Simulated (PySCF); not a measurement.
Fill in the blanks.

Compound: Al(CO)F3, CAlF3O.
Cartesian coordinates in Å at the PBE0-D3(BJ)/def2-SVP level; atoms count from 1:
```
atom  x, y, z in Å
Al1   -0.0508   -0.0006   -0.8199
C2     0.1127   -0.0051    1.3521
O3     0.1533    0.0021    2.4701
F4     1.5666    0.0152   -1.1763
F5    -0.9010    1.4196   -0.9012
F6    -0.8807   -1.4312   -0.9249
```

```csv
property,level,value
"rotational constants A, B, C",PBE0-D3(BJ)/def2-SVP,"3.274, 1.886, 1.884 GHz"
dipole moment,B3LYP/def2-SVPD,?
HOMO energy,B3LYP/def2-SVPD,?
LUMO energy,B3LYP/def2-SVPD,-3.34 eV
lowest singlet excitation,TDDFT B3LYP/def2-SVPD,"6.64 eV (187 nm, f = 0.002)"
strongest line among the 15 lowest singlet transitions,TDDFT B3LYP/def2-SVPD,?
lowest triplet excitation (Tamm–Dancoff),TDA B3LYP/def2-SVPD,6.36 eV
static isotropic polarisability,B3LYP/def2-SVPD,?
electronic spatial extent ⟨r²⟩ about the centre of nuclear charge,B3LYP/def2-SVPD,?
13C chemical shifts (computed TMS as zero) by class,GIAO B3LYP/pcSseg-1 (pcSseg-2 on Al),?
"isotropic shieldings of nuclei other than C and H, by class",GIAO B3LYP/pcSseg-1 (pcSseg-2 on Al),?
```

Electronic properties: PySCF, gas phase, density fitting. Geometry: PBE0-D3(BJ)/def2-SVP; no solvent or vibrations. NMR classes are plain means over equivalent atoms (diastereotopic ones count apart unless rotation or inversion swaps them), as if these changed places fast; in this geometry the members of some classes differ.

Problem. What are the 13C chemical shifts (computed TMS as zero) by class?

Solution. 174.4 (C2) ppm.

Problem. Give the dipole moment.

Solution. 3.27 D.

Problem. The static isotropic polarisability?

Solution. 33.7 au.

Problem. What are the isotropic shieldings of nuclei other than C and H, by class?

Solution. -67 (O3), 347 (F4/F5/F6), 511 (Al1) ppm.

Problem. Give the electronic spatial extent ⟨r²⟩ about the centre of nuclear charge.

Solution. 684 bohr².

Problem. What is the strongest line among the 15 lowest singlet transitions?

Solution. S8/S9 at 7.27 eV (171 nm, f = 0.055 summed over these states).

Problem. The HOMO energy?

Solution. -10.94 eV.

The principal polarisabilities are 30.5, 30.6 and 39.9 au; their mean is the isotropic value. In wavenumbers S1 is 53600 cm⁻¹ (1 eV = 8065.54 cm⁻¹). The vertical singlet–triplet gap S1 − T1 is 0.28 eV (TDDFT singlet less Tamm–Dancoff triplet). The dipole matches unit charges of opposite sign 0.68 Å apart (1 e·Å = 4.8032 D). No computed singlet falls in the visible range (750 to 380 nm, 1.65 to 3.26 eV); S1 lies 3.38 eV above its blue end. The largest Löwdin shares of the HOMO are 0.34 on F4, 0.33 on F6 and 0.33 on F5.

Wall time of the runs with 6 atoms in the input: B3LYP/pcSseg-1 Al:pcSseg-2 NMR shielding, 7.3 s; TDDFT B3LYP/def2-SVPD, 14 s; PBE0-D3(BJ)/def2-SVP geometry optimisation, 37 s. They ran on one thread (processor not recorded). This isn't a like-for-like benchmark.
